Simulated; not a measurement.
Ionisation ladder of californium, from Cf44+ to Cf65+. Each ion is in the ground configuration listed by NIST, and IE = E(next ion) - E(this ion). Calculated with a radial shooting solver on a logarithmic mesh with Libxc functionals: Dirac Kohn-Sham, exchange-only PBE, spin-unpolarised, spherical densities, finite nucleus; open shells fill j = l - 1/2 first; Fermi nuclear charge, rms radius 5.84 fm (estimated from 0.836 A^(1/3) + 0.57 fm).

\begin{tabular}{lrrrrrrr}
species & configuration & E (hartree) & IE, Delta-SCF (eV) & <r> HOMO (bohr) & IE, NIST (eV) & kind & error (eV) \\ \hline
Cf44+ & [Kr] 4d10 4f8 & -31911.4726 & 2189.6 & 0.287 & 2130 & theory & +59.6 \\
Cf45+ & [Kr] 4d10 4f7 & -31831.0060 & 2268.0 & 0.285 & 2220 & theory & +48.0 \\
Cf46+ & [Kr] 4d10 4f6 & -31747.6573 & 2369.3 & 0.279 & 2320 & theory & +49.3 \\
Cf47+ & [Kr] 4d10 4f5 & -31660.5881 & 2450.6 & 0.276 & 2410 & theory & +40.6 \\
Cf48+ & [Kr] 4d10 4f4 & -31570.5289 & 2533.0 & 0.274 & 2490 & theory & +43.0 \\
Cf49+ & [Kr] 4d10 4f3 & -31477.4422 & 2616.4 & 0.272 & 2580 & theory & +36.4 \\
Cf50+ & [Kr] 4d10 4f2 & -31381.2911 & 2700.8 & 0.269 & 2670 & theory & +30.8 \\
Cf51+ & [Kr] 4d10 4f1 & -31282.0388 & 2786.2 & 0.267 & 2750 & theory & +36.2 \\
Cf52+ & [Kr] 4d10 & -31179.6489 & 3186.3 & 0.293 & 3186 & theory & +0.3 \\
Cf53+ & [Kr] 4d9 & -31062.5552 & 3264.8 & 0.292 & 3261 & theory & +3.8 \\
Cf54+ & [Kr] 4d8 & -30942.5777 & 3343.8 & 0.290 & 3340 & theory & +3.8 \\
Cf55+ & [Kr] 4d7 & -30819.6957 & 3423.4 & 0.289 & 3424 & theory & -0.6 \\
Cf56+ & [Kr] 4d6 & -30693.8885 & 3503.5 & 0.287 & 3503 & theory & +0.5 \\
Cf57+ & [Kr] 4d5 & -30565.1361 & 3584.2 & 0.286 & 3581 & theory & +3.2 \\
Cf58+ & [Kr] 4d4 & -30433.4184 & 3749.8 & 0.277 & 3747 & theory & +2.8 \\
Cf59+ & [Kr] 4d3 & -30295.6141 & 3833.7 & 0.275 & 3828 & theory & +5.7 \\
Cf60+ & [Kr] 4d2 & -30154.7282 & 3918.1 & 0.274 & 3915 & theory & +3.1 \\
Cf61+ & [Kr] 4d1 & -30010.7413 & 4003.0 & 0.273 & 3998 & theory & +5.0 \\
Cf62+ & [Kr] & -29863.6347 & 4334.2 & 0.285 & 4329 & theory & +5.2 \\
Cf63+ & [Ar] 3d10 4s2 4p5 & -29704.3547 & 4415.5 & 0.284 & 4407 & theory & +8.5 \\
Cf64+ & [Ar] 3d10 4s2 4p4 & -29542.0898 & 4496.9 & 0.283 & 4494 & theory & +2.9 \\
Cf65+ & [Ar] 3d10 4s2 4p3 & -29376.8333 & 4578.4 & 0.282 & 4570 & theory & +8.4 \\
\end{tabular}

Reference values: NIST Atomic Spectra Database (exp. = measured, semi-emp. = semi-empirical, theory = theoretical value adopted there). The ionisation energy per charge of the ion left behind rises most, in proportion, at Cf52+ ([Kr] 4d10), from 53.580 to 60.119 eV. Spin polarisation and multiplet splitting are left out, so open shells lie too high by an amount that depends on their filling.

Beside tabulated values, note that spin-unpolarised runs miss the spin-polarisation part of the exchange energy of open shells.

Run times: 23 timed runs behind this needed 0.08 to 0.12 s of wall time each (median 0.1 s), on one thread (processor not recorded).
